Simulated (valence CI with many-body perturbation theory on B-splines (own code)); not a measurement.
## Which ion has this spectrum?

A relativistic CI+MBPT calculation for an atom or ion with 71 electrons gives these levels (eV):

```
   J  Parity       E     g
 3/2    even    0.00  0.76
 5/2    even   52.98  1.06
 3/2    even   54.78  1.15
 1/2    even   56.80  1.77
 9/2    even   56.81  1.03
 7/2    even   56.95  1.03
 5/2    even   65.39  1.20
 7/2    even  109.08  1.15
 9/2    even  111.14  1.13
 3/2    even  112.42  1.10
 1/2    even  113.50  1.56
 5/2    even  113.53  1.34
11/2    even  114.51  1.09
 7/2    even  117.24  1.08
```

The energies are calculated, and their last digits are not significant.

(1) Which is it?
A. Mc44+
B. Lv45+
C. Ts46+
D. Og47+

Results:

(1) D. Og47+, ground level (5d3/2^3) J=3/2.

The run behind this took 43 s on one thread of Intel Xeon at 2.3 GHz. The host was shared with other jobs.
